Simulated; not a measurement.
# Nudged elastic band run: CH₆BFO

input.yaml

```yaml
crystal:
  periodic: [false, false, false]
  atoms:
    - { symbol: B, position_ang: [-0.117372, -0.049119, 0.343918] }
    - { symbol: C, position_ang: [-0.251449, 0.390555, 1.841764] }
    - { symbol: H, position_ang: [-1.25096, 0.738446, 2.131576] }
    - { symbol: H, position_ang: [0.004459, -0.470175, 2.474429] }
    - { symbol: H, position_ang: [0.472144, 1.178105, 2.087873] }
    - { symbol: H, position_ang: [0.958396, -0.347138, -0.125918] }
    - { symbol: O, position_ang: [-1.131376, -0.109164, -0.550075] }
    - { symbol: H, position_ang: [-1.976959, 0.133633, -0.149738] }
    - { symbol: F, position_ang: [0.265971, -2.721259, 0.856213] }
    - { symbol: H, position_ang: [0.749246, -2.207985, 0.243557] }
basis:
  gaussian: { orbitals: "6-31G*" }
hamiltonian:
  xc: pbe0
neb:
  order_check: false
  images: 5
  f_tol: 0.05
  max_iterations: 60
  final_atoms:
    - { symbol: B, position_ang: [-0.01053868, -1.04600393, -1.12958109] }
    - { symbol: C, position_ang: [-0.31251817, 0.09275493, 2.66489547] }
    - { symbol: H, position_ang: [-1.3928851, 0.14219075, 2.49876804] }
    - { symbol: H, position_ang: [-0.12694553, 0.00853379, 3.73806796] }
    - { symbol: H, position_ang: [0.16573524, 1.00548179, 2.29732987] }
    - { symbol: H, position_ang: [0.10929418, -1.33586437, -2.28083942] }
    - { symbol: O, position_ang: [-0.63500867, 0.09497274, -0.78357058] }
    - { symbol: H, position_ang: [-0.66191093, 0.21413341, 0.17756986] }
    - { symbol: F, position_ang: [0.48027237, -1.85896367, -0.18886632] }
    - { symbol: H, position_ang: [0.10660529, -0.78133644, 2.15982521] }
  initial_path:
    images:
      - { positions_ang: [[-0.117372, -0.049119, 0.343918], [-0.251449, 0.390555, 1.841764], [-1.25096, 0.738446, 2.131576], [0.004459, -0.470175, 2.474429], [0.472144, 1.178105, 2.087873], [0.958396, -0.347138, -0.125918], [-1.131376, -0.109164, -0.550075], [-1.976959, 0.133633, -0.149738], [0.265971, -2.721259, 0.856213], [0.749246, -2.207985, 0.243557]] }
      - { positions_ang: [[-0.04818083, -0.07462514, 0.22529367], [-0.1652754, 0.27918097, 1.87042466], [-1.18179565, 0.47186034, 2.17646477], [0.21546336, -0.55522355, 2.44982255], [0.44137143, 1.13864016, 2.13258717], [1.01640719, -0.34402297, -0.26578982], [-1.11581214, -0.07474183, -0.62747991], [-1.89430217, -0.15827694, -0.27688938], [0.05243443, -2.32926815, 0.77577236], [0.40178978, -1.81762389, 0.69339295]] }
      - { positions_ang: [[0.02101034, -0.10013128, 0.10666933], [-0.07910181, 0.16780694, 1.89908531], [-1.11263131, 0.20527468, 2.22135354], [0.42646771, -0.64027211, 2.4252161], [0.41059887, 1.09917531, 2.17730134], [1.07441838, -0.34090793, -0.40566164], [-1.10024828, -0.04031966, -0.70488482], [-1.81164535, -0.45018688, -0.40404077], [-0.16110214, -1.9372773, 0.69533171], [0.05433357, -1.42726278, 1.1432289]] }
      - { positions_ang: [[0.09020151, -0.12563742, -0.011955], [0.00707179, 0.05643291, 1.92774597], [-1.04346696, -0.06131098, 2.26624231], [0.63747207, -0.72532066, 2.40060965], [0.3798263, 1.05971047, 2.2220155], [1.13242957, -0.3377929, -0.54553346], [-1.08468442, -0.00589749, -0.78228974], [-1.72898852, -0.74209682, -0.53119215], [-0.3746387, -1.54528644, 0.61489107], [-0.29312265, -1.03690167, 1.59306485]] }
      - { positions_ang: [[0.05662145, -0.43242626, -0.38449703], [-0.0994582, 0.06854025, 2.17346247], [-1.15993967, 0.00652293, 2.34375088], [0.38266621, -0.48070251, 2.84642909], [0.30846262, 1.04163424, 2.24712029], [0.79138444, -0.67048339, -1.12396878], [-0.9347925, 0.02772592, -0.78271669], [-1.37329599, -0.42335341, -0.29493814], [-0.08966834, -1.64984552, 0.34697194], [-0.15988, -0.95171326, 1.78198497]] }
      - { positions_ang: [[0.02304139, -0.73921509, -0.75703906], [-0.20598819, 0.08064759, 2.41917897], [-1.27641238, 0.07435684, 2.42125946], [0.12786034, -0.23608436, 3.29224853], [0.23709893, 1.02355802, 2.27222508], [0.45033931, -1.00317388, -1.7024041], [-0.78490059, 0.06134933, -0.78314363], [-1.01760346, -0.10461, -0.05868414], [0.19530201, -1.75440459, 0.07905281], [-0.02663735, -0.86652485, 1.97090509]] }
      - { positions_ang: [[-0.01053868, -1.04600393, -1.12958109], [-0.31251817, 0.09275493, 2.66489547], [-1.3928851, 0.14219075, 2.49876804], [-0.12694553, 0.00853379, 3.73806796], [0.16573524, 1.00548179, 2.29732987], [0.10929418, -1.33586437, -2.28083942], [-0.63500867, 0.09497274, -0.78357058], [-0.66191093, 0.21413341, 0.17756986], [0.48027237, -1.85896367, -0.18886632], [0.10660529, -0.78133644, 2.15982521]] }
```

Launched with:

```bash
$ dft run input.yaml --threads 1 --pin off --max-ram 2048MiB --backend cpu --events-out ev --progress --plain --runs-dir out
```

Output, in part (warnings, iteration lines, the closing report on the highest movable image, with atoms numbered from 0):

```
NEB end point (image 0): max|allowed force component| = 2.772e-2 eV/Å (the criterion of neb.relax_end_points is 1.000e-2)
NEB end point (image 6): max|allowed force component| = 1.864e-2 eV/Å (the criterion of neb.relax_end_points is 1.000e-2)
NEB iter   1: max|band force component| = 5.450e1 eV/Å  barrier→ = 7.3088 eV  barrier← = 9.1916 eV  Δτ_max = 0.1971 Å  (167 SCF iters)
NEB iter   2: max|band force component| = 8.226e0 eV/Å  barrier→ = 2.3950 eV  barrier← = 4.2777 eV  Δτ_max = 0.1967 Å  (155 SCF iters)
NEB iter   3: max|band force component| = 4.602e0 eV/Å  barrier→ = 2.2218 eV  barrier← = 4.1045 eV  Δτ_max = 0.2000 Å  (137 SCF iters)
NEB iter   4: max|band force component| = 4.327e0 eV/Å  barrier→ = 1.2819 eV  barrier← = 3.1646 eV  Δτ_max = 0.2000 Å  (133 SCF iters)
NEB iter   5: max|band force component| = 6.566e0 eV/Å  barrier→ = 0.5670 eV  barrier← = 2.4498 eV  Δτ_max = 0.1001 Å  (136 SCF iters)
NEB iter   6: max|band force component| = 4.400e0 eV/Å  barrier→ = 0.4873 eV  barrier← = 2.3701 eV  Δτ_max = 0.1002 Å  (130 SCF iters)
NEB iter   7: max|band force component| = 1.525e0 eV/Å  barrier→ = 0.3947 eV  barrier← = 2.2775 eV  Δτ_max = 0.1982 Å  (131 SCF iters)
NEB iter   8: max|band force component| = 9.704e-1 eV/Å  barrier→ = 0.2732 eV  barrier← = 2.1560 eV  Δτ_max = 0.2000 Å  (134 SCF iters)
NEB iter   9: max|band force component| = 1.220e0 eV/Å  barrier→ = 0.2059 eV  barrier← = 2.0887 eV  Δτ_max = 0.1043 Å  (132 SCF iters)
NEB iter  10: max|band force component| = 4.821e-1 eV/Å  barrier→ = 0.1636 eV  barrier← = 2.0464 eV  CI = image 2  Δτ_max = 0.1992 Å  (125 SCF iters)
NEB iter  11: max|band force component| = 1.052e0 eV/Å  barrier→ = 0.1754 eV  barrier← = 2.0581 eV  CI = image 2  Δτ_max = 0.1011 Å  (132 SCF iters)
NEB iter  12: max|band force component| = 4.608e-1 eV/Å  barrier→ = 0.1799 eV  barrier← = 2.0626 eV  CI = image 2  Δτ_max = 0.2000 Å  (134 SCF iters)
NEB iter  13: max|band force component| = 8.909e-1 eV/Å  barrier→ = 0.2437 eV  barrier← = 2.1264 eV  CI = image 2  Δτ_max = 0.2000 Å  (131 SCF iters)
NEB iter  14: max|band force component| = 1.009e0 eV/Å  barrier→ = 0.2861 eV  barrier← = 2.1688 eV  CI = image 2  Δτ_max = 0.2000 Å  (137 SCF iters)
NEB iter  15: max|band force component| = 1.421e0 eV/Å  barrier→ = 0.3777 eV  barrier← = 2.2604 eV  CI = image 2  Δτ_max = 0.2000 Å  (135 SCF iters)
NEB iter  16: max|band force component| = 1.502e0 eV/Å  barrier→ = 0.7867 eV  barrier← = 2.6694 eV  CI = image 2  Δτ_max = 0.1984 Å  (135 SCF iters)
NEB iter  17: max|band force component| = 1.955e0 eV/Å  barrier→ = 0.9182 eV  barrier← = 2.8009 eV  CI = image 2  Δτ_max = 0.1988 Å  (136 SCF iters)
NEB iter  18: max|band force component| = 3.179e0 eV/Å  barrier→ = 0.8777 eV  barrier← = 2.7605 eV  CI = image 2  Δτ_max = 0.1002 Å  (135 SCF iters)
NEB iter  19: max|band force component| = 2.076e0 eV/Å  barrier→ = 0.8330 eV  barrier← = 2.7158 eV  CI = image 2  Δτ_max = 0.2000 Å  (121 SCF iters)
NEB iter  20: max|band force component| = 2.038e0 eV/Å  barrier→ = 0.8368 eV  barrier← = 2.7195 eV  CI = image 2  Δτ_max = 0.1973 Å  (135 SCF iters)
NEB iter  21: max|band force component| = 1.978e0 eV/Å  barrier→ = 0.9318 eV  barrier← = 2.8146 eV  CI = image 2  Δτ_max = 0.1719 Å  (133 SCF iters)
NEB iter  22: max|band force component| = 1.336e0 eV/Å  barrier→ = 1.1169 eV  barrier← = 2.9997 eV  CI = image 2  Δτ_max = 0.1360 Å  (129 SCF iters)
NEB iter  23: max|band force component| = 9.866e-1 eV/Å  barrier→ = 1.0260 eV  barrier← = 2.9088 eV  CI = image 2  Δτ_max = 0.0735 Å  (133 SCF iters)
NEB iter  24: max|band force component| = 8.160e-1 eV/Å  barrier→ = 0.9875 eV  barrier← = 2.8703 eV  CI = image 2  Δτ_max = 0.2000 Å  (131 SCF iters)
NEB iter  25: max|band force component| = 1.314e0 eV/Å  barrier→ = 0.9601 eV  barrier← = 2.8428 eV  CI = image 2  Δτ_max = 0.0982 Å  (122 SCF iters)
NEB iter  26: max|band force component| = 6.650e-1 eV/Å  barrier→ = 0.9574 eV  barrier← = 2.8402 eV  CI = image 2  Δτ_max = 0.1306 Å  (130 SCF iters)
NEB iter  27: max|band force component| = 1.504e-1 eV/Å  barrier→ = 0.9562 eV  barrier← = 2.8390 eV  CI = image 2  Δτ_max = 0.0300 Å  (127 SCF iters)
NEB iter  28: max|band force component| = 7.725e-2 eV/Å  barrier→ = 0.9558 eV  barrier← = 2.8386 eV  CI = image 2  Δτ_max = 0.0256 Å  (115 SCF iters)
NEB iter  29: max|band force component| = 4.077e-2 eV/Å  barrier→ = 0.9558 eV  barrier← = 2.8385 eV  CI = image 2  Δτ_max = 0.0000 Å  (238 SCF iters)
Total energy: -6567.73144945 eV, -241.3596789991 hartree
Atom 0 at     0.037884    -0.406161     0.140277 Å, force    -0.011247     0.000442    -0.005320 eV/Å
Atom 1 at    -0.094771    -0.025041     1.847312 Å, force    -0.011039     0.001920     0.004733 eV/Å
Atom 2 at    -1.088402    -0.051627     2.311459 Å, force     0.001439    -0.000460    -0.000989 eV/Å
Atom 3 at     0.662599    -0.316924     2.585575 Å, force     0.000219     0.000324     0.000977 eV/Å
Atom 4 at     0.121466     1.024917     1.622710 Å, force     0.005277    -0.001037    -0.000905 eV/Å
Atom 5 at     1.145088    -0.211625    -0.258694 Å, force    -0.001032     0.002819    -0.003633 eV/Å
Atom 6 at    -1.011448     0.040203    -0.619327 Å, force     0.008034     0.000736    -0.002929 eV/Å
Atom 7 at    -1.871756    -0.131375    -0.218712 Å, force     0.002356    -0.000345     0.002313 eV/Å
Atom 8 at    -0.090138    -2.060803     0.435631 Å, force    -0.002095     0.004446     0.003558 eV/Å
Atom 9 at    -0.088422    -1.325664     1.307368 Å, force     0.008089    -0.008845     0.002194 eV/Å
Dipole moment:    -0.234547     0.133692     0.566310 e Å
```

The forces met the threshold. Neighbouring images differ by up to 2.6 eV, so the band resolves the path poorly. A vibrational analysis at the climbing image gives one clearly imaginary mode, 1102i cm⁻¹: a first-order saddle point. The orbitals stay closed-shell, which can raise the energy where a bond breaks towards radicals; this wasn't checked here.

Final band (atoms are numbered from 1 in the order of the input):

```
image  path coordinate (Å)  energy (kcal/mol)  B1–C2 (Å)  F9–H10 (Å)  B1–F9 (Å)
    0                 0.00                0.0       1.57        0.93       2.75
    1                 1.51                2.1       1.58        0.93       2.59
    2                 3.03               22.0       1.75        1.14       1.69
    3                 4.42              -38.6       2.80        2.11       1.34
    4                 5.80              -42.7       3.65        2.60       1.34
    5                 7.19              -43.1       3.86        2.61       1.34
    6                 8.57              -43.4       3.97        2.61       1.34
```

Run time: 6.2 min on 1 thread of Arm Neoverse V1, with other jobs on the host, peak memory 0.13 GiB.
